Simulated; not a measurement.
C6H12O can be A, `CC1(O)CCCC1`, or B, `CCCC(=O)CC`.

Isolated molecules relaxed with PBE0-D4/def2-TZVP; ΔE leaves out vibrations. CCSD(T)/CBS adds triple-zeta CCSD(T) − MP2 to the extrapolated MP2 energy (def2 sets, frozen cores). Functionals use def2-TZVPP. B3LYP here is the variant with VWN-RPA as its local correlation; programs differ in this. One conformer a species, not always the lowest.

(1) Which isomer does CCSD(T)/CBS put lower? Give the gap. (Estimate.)

(2) Give E(B) − E(A) in kcal/mol with LDA (SPW92), CCSD(T)/def2-TZVPP, ωB97M-V, B3LYP-D4, PBE-D4, B2PLYP, r2SCAN-D4. (Best estimate.)

Largest T1 diagnostic: 0.012.

## Answers

(1) Computed: A, by 3.6 kcal/mol.

(2) Computed: LDA (SPW92) 8.5, CCSD(T)/def2-TZVPP 3.1, ωB97M-V 2.9, B3LYP-D4 -1.6, PBE-D4 0.7, B2PLYP -0.9, r2SCAN-D4 1.0. The order is the other way round with B3LYP-D4, B2PLYP.

From r2SCAN to r2SCAN0 (25 % exact exchange), in def2-TZVPP and without D4, E(B) − E(A) moves by +2.5 kcal/mol. In def2-TZVPP, CCSD(T) changes the Hartree–Fock value by +7.2 kcal/mol (the triples alone add +0.1 kcal/mol) and MP2 changes it by +9.2 kcal/mol.

Wall-clock times of runs on species here (19 atoms): PBE0-D4/def2-TZVPP single point (2 runs), 3.3 to 11 s each; CCSD(T)/def2-TZVPP single point (2 runs), 23 to 31 s each. They ran on one NVIDIA H100 GPU, with 2 threads of AMD EPYC 7R13. The hosts and some GPUs were shared, and the program was a development build.
